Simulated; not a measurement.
CH₃FSSe, SMILES CS[Se]F.

Coordinates come from a PBE-D3(BJ)/def2-SVP optimisation. The values are those of a single conformer.

Two levels are set side by side: PBE/def2-SVPD and PBE0/def2-SVPD. Energy differences of separate SCF runs at the same geometry; the states with an electron removed or added have multiplicity 2 and 2. Differences are taken from unrounded values.

```
quantity                           PBE0
---------------------------------  ----
vertical ionisation energy (eV)    9.29
vertical singlet–triplet gap (eV)  2.58
```

Task: What does PBE give, and how far is it from PBE0? (Estimate from the structure and the level; the computed values follow.)

Result: 
```json
[
 {"quantity": "vertical ionisation energy (eV)", "PBE": "9.03", "PBE minus PBE0": "-0.26"},
 {"quantity": "vertical singlet–triplet gap (eV)", "PBE": "2.55", "PBE minus PBE0": "-0.03"}
]
```
